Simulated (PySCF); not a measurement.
Static response to an electric field

Cu(IMe)(CF3), C6H8CuF3N2 (singlet state).
Geometry (PBE0-D3(BJ)/def2-SVP, Å), atoms numbered from 1 in this order:
```
atom  x, y, z in Å
Cu1    0.0290   -0.0187   -1.6592
C2     0.0127    0.0093    0.2544
N3     0.6790    0.8437    1.0866
C4     1.5690    1.8879    0.6304
C5     0.3981    0.5671    2.4066
C6    -0.4746   -0.4755    2.4037
N7    -0.6929   -0.7969    1.0822
C8    -1.5585   -1.8593    0.6203
H9     1.2216    2.8717    0.9768
H10    2.5915    1.7126    0.9948
H11    1.5725    1.8731   -0.4670
H12    0.8330    1.1262    3.2307
H13   -0.9478   -1.0065    3.2254
H14   -1.5351   -1.8611   -0.4772
H15   -1.2072   -2.8335    0.9898
H16   -2.5912   -1.6915    0.9580
C17    0.0024   -0.0701   -3.6171
F18   -1.0838   -0.7208   -4.1331
F19    1.0693   -0.6992   -4.1886
F20   -0.0245    1.1557   -4.2184
```

Level: wB97X-D/def2-SVPD (PySCF), static field, nuclei fixed, core orbitals frozen in the response. The polarisability tensor in these axes (au):

```
x    97.46  19.54  -0.64
y    19.54 104.53   0.88
z    -0.64   0.88 128.50
```

Diagonalise the tensor; give its mean and Δα, where Δα² is half the sum of the squared differences of the eigenvalues.

Principal values 81.12, 120.84 and 128.54 au; mean 110.16 au = 16.32 Å³ = 18.16 × 10⁻⁴⁰ C²·m²/J; Δα = 44.08 au (40 % of the mean).

What is the dipole moment, and where does it point?

(0.01, 0.25, 11.71) D, 11.71 D in size, pointing from the negative to the positive side. Measured along this direction, the outermost atoms are F19, F20 and F18 at the negative end and H12 and H13 at the positive end.

Directions of the eigenvectors, and the extent of the frame along each?

Largest value along (0.00, 0.04, 1.00), where the nuclei span 7.49 Å; middle along (0.64, 0.77, -0.03), 5.94 Å; least along (0.77, -0.64, 0.02), 2.06 Å. The response follows the extents in order.

In TDDFT the mean static polarisability is Σ f/ω² over all singlet excitations (ω in hartree). How much of it do the 15 lowest give? Their energies (eV) and oscillator strengths: 4.41, 0.0422; 5.24, 0.0260; 5.33, 0.0051; 5.36, 0.1183; 5.43, 0.0011; 5.46, 0.0662; 5.73, 0.0001; 6.13, 0.0001; 6.18, 0.0084; 6.21, 0.0014; 6.26, 0.0223; 6.28, 0.0000; 6.49, 0.1398; 6.54, 0.0466; 6.65, 0.0910.

They add up to 12.57 au, 11.4 % of the 110.16 au; the largest single term is 3.05 au, from the state at 5.36 eV. Terms in order: 1.60, 0.70, 0.13, 3.05, 0.03, 1.64, 0.00, 0.00, 0.16, 0.03, 0.42, 0.00, 2.46, 0.81, 1.52 au. Higher excitations give the rest. The strengths listed sum to 0.568.

Refractivity n − 1 of an ideal gas of it at 350 K and 1 atm, from the electronic α?

N = p/kT = 2.0968 × 10¹⁹ cm⁻³, so n − 1 = 2π × N × 16.32 × 10⁻²⁴ cm³ = 2151 × 10⁻⁶ at long wavelengths.

Rayleigh depolarisation ratio (linearly polarised light, static tensor)?

ρ = 3Δα²/(45ᾱ² + 4Δα²) = 5828.6/(546116 + 7771.5) = 0.0105.

What are the principal values of the traceless quadrupole moment, Θ = ½Σq(3rr − r²1), about the centre of nuclear charge?

-10.62, -6.87, 17.49 D·Å. The values depend on the origin, since the dipole doesn't vanish. The electronic extent ⟨r²⟩ about the same centre is 3054 bohr², a root-mean-square distance of 2.74 Å for the 114 electrons.

Geometry: PBE0-D3(BJ)/def2-SVP; no solvent, vibrations or thermal averaging.

These values come from a run that also computed excited states. The run took 5.6 min of wall time (with the writing of density and orbital grids) on Arm Neoverse V1, one thread, shared host with 32 logical CPUs at a one-minute load of 22, and the process peaked at 1.8 GiB of memory.
